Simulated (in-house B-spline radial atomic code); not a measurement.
Whole-atom quantities along the 16-electron series, configuration [Ne] 3s2 3p4. Computed with a radial B-spline atomic code at the basis-set limit: non-relativistic Hartree-Fock, average of the configuration, point nuclei.

For ions that NIST doesn't list, the configuration is carried over from the isoelectronic series.

This level leaves out relativity, spin-orbit splitting included, which matters for heavy ions.

```
   ion    Z  E/Z² (Eh)  Σ<r²> (bohr²)  n(0)/Z³ (bohr⁻³)  Lamb diamagnetic shielding (ppm)  repulsion over attraction
 Hs92+  108    -2.1959        0.13848           0.72372                           8675.79                   0.029578
 Mt93+  109          ?              ?                 ?                                 ?                          ?
 Ds94+  110    -2.1983        0.13314             0.724                           8841.46                   0.029052
 Rg95+  111          ?              ?                 ?                                 ?                          ?
 Cn96+  112    -2.2007        0.12809           0.72427                           9007.13                   0.028545
 Fl98+  114    -2.2029        0.12333           0.72454                           9172.81                   0.028055
 Mc99+  115          ?              ?                 ?                                 ?                          ?
Lv100+  116    -2.2051        0.11883           0.72479                           9338.48                   0.027582
Ts101+  117    -2.2062        0.11667           0.72492                           9421.31                   0.027351
Og102+  118    -2.2072        0.11457           0.72504                           9504.15                   0.027124
```

Problem. Fill in the row of Mt93+.

Solution. E/Z² (Eh): -2.1971; Σ<r²> (bohr²): 0.13577; n(0)/Z³ (bohr⁻³): 0.72386; Lamb diamagnetic shielding (ppm): 8758.63; repulsion over attraction: 0.029313.

Problem. Fill in the row of Rg95+.

Solution. E/Z² (Eh): -2.1995; Σ<r²> (bohr²): 0.13058; n(0)/Z³ (bohr⁻³): 0.72414; Lamb diamagnetic shielding (ppm): 8924.3; repulsion over attraction: 0.028797.

Problem. Fill in the row of Mc99+.

Solution. E/Z² (Eh): -2.204; Σ<r²> (bohr²): 0.12105; n(0)/Z³ (bohr⁻³): 0.72467; Lamb diamagnetic shielding (ppm): 9255.64; repulsion over attraction: 0.027816.

Problem. With what power of Z does the column «Σ<r²> (bohr²)» change over this range?

Solution. A fit of the logarithm of its size against log Z from Z = 108 to 118 has slope -2.14. Unscreened non-relativistic hydrogenic orbitals would give -2.

Time and hardware: 10 timed runs behind this needed 0.02 to 0.04 s of wall time each (median 0.04 s), on one thread (processor not recorded).
